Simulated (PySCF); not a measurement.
What settings do to a single point of [Au(NC)4]−

The sound run of [Au(NC)4]− (singlet) uses PySCF 2.14.0, RKS BP86, Au def2-SVP with ECP60, N def2-SVP, C def2-SVP; non-relativistic Hamiltonian with scalar-relativistic core potentials where named; density fitting; no spin-orbit coupling, grid (50, 194), threshold 1e-8 Eh and 55 cycles, at the relaxed geometry:

```xyz
9

Au    0.0000    0.0000    0.0000
N     1.9940    0.0000    0.0000
C     3.1833    0.0000    0.0000
N     0.0000    1.9940    0.0000
C     0.0000    3.1833    0.0000
N    -1.9940    0.0000    0.0000
C    -3.1833    0.0000    0.0000
N     0.0000   -1.9940    0.0000
C     0.0000   -3.1833    0.0000
```

There Au1 has a Mulliken charge of 0.49 e and the dipole about the centre of mass is 0.00 D. Each run below changes one thing and starts from free metal ions and neutral atoms unless it says otherwise; with 55 cycles, smearing, a level shift and second-order steps follow where DIIS fails, and their cycles count. Energy shifts count from the sound run.

```json
{"change": "all coordinates × 1.05", "outcome": "converged", "cycles": "9", "energy shift (eV)": "0.92", "largest force component (eV/Å)": "5.01", "charge on Au1 (e)": "0.49", "dipole about the centre of mass (D)": "0.00"}
{"change": "grid (40, 110)", "outcome": "converged", "cycles": "10", "energy shift (eV)": "0.0095", "largest force component (eV/Å)": "0.07", "charge on Au1 (e)": "0.49", "dipole about the centre of mass (D)": "0.00"}
{"change": "threshold 0.0001", "outcome": "converged", "cycles": "6", "energy shift (eV)": "0.0018", "largest force component (eV/Å)": "0.06", "charge on Au1 (e)": "0.48", "dipole about the centre of mass (D)": "0.00"}
{"change": "charge changed by -3, spin kept, limit 94 cycles", "outcome": "refused", "cycles": "–", "energy shift (eV)": "–", "largest force component (eV/Å)": "–", "charge on Au1 (e)": "–", "dipole about the centre of mass (D)": "–"}
```

Task: How does the run with this change end: spin (2S) set to 1, limit 74 cycles?

Result: outcome refused.

Forces carry noise of the integration grid, about 0.01 to 0.03 eV/Å.

Time and hardware: 5 of the runs behind this (PySCF; inputs of 9 atoms) took 5.8 to 32 s of wall time each (median 6.5 s), on 4 threads of Intel Xeon at 2.7 GHz. The hosts were shared with other jobs, which can slow a run.
